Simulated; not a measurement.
Reactions of `F[SiH]([SiH3])[SiH2]Cl`.

Program: an electronic-structure code. Geometries: PBE0-D4/def2-TZVP. ΔE: electronic, gas phase. CBS: MP2 limit from def2 TZ/QZ plus the TZ coupled-cluster correction, frozen cores. This one scheme is used for every species. No spin–orbit coupling; open shells (•) take unrestricted orbitals. One conformer a species, not always the lowest.

**Question.** Order these by ΔE at CCSD(T)/CBS, lowest first. (An estimate is asked.)
A. `F[SiH]([SiH3])[SiH2]Cl` + `OB1N[SiH2]1` → `[SiH3]OB1N[SiH2]1` + `F[SiH2][SiH2]Cl`
B. `F[SiH]([SiH3])[SiH2]Cl` + `C[SiH](S)Cl` → `C[SiH](Cl)S[SiH2]Cl` + `F[SiH2][SiH3]`
C. `F[SiH]([SiH3])[SiH2]Cl` + H₂ → `F[SiH]([SiH3])[SiH3]` + HCl
D. `F[SiH]([SiH3])[SiH2]Cl` + H₂ → `F[SiH2][SiH2]Cl` + SiH₄
E. `F[SiH]([SiH3])[SiH2]Cl` + `O[SiH2][SiH3]` → `[SiH3]O[SiH2][SiH3]` + `F[SiH2][SiH2]Cl`
F. `F[SiH]([SiH3])[SiH2]Cl` + PH₃ → `F[SiH]([SiH3])P` + `[SiH3]Cl`
G. `F[SiH]([SiH3])[SiH2]Cl` → `[SiH3][SiH2]Cl` + `F[SiH]`
H. `F[SiH]([SiH3])[SiH2]Cl` → `F[SiH][SiH2]Cl`• + `[SiH3]`•

**Answer.** E (-1.09 eV), A (-1.00 eV), B (-0.77 eV), F (-0.29 eV), D (-0.20 eV), C (+0.74 eV), G (+1.99 eV), H (+3.42 eV).

Largest T1 diagnostic: 0.015, for `F[SiH]`.

Wall-clock times of runs on species here: PBE0-D4/def2-TZVP vibrational analysis (16 runs), 0.15 s to 4.7 min each. They ran on 2 to 4 threads of various AMD EPYC and Arm Neoverse processors (where recorded). Some shared hosts; development build.
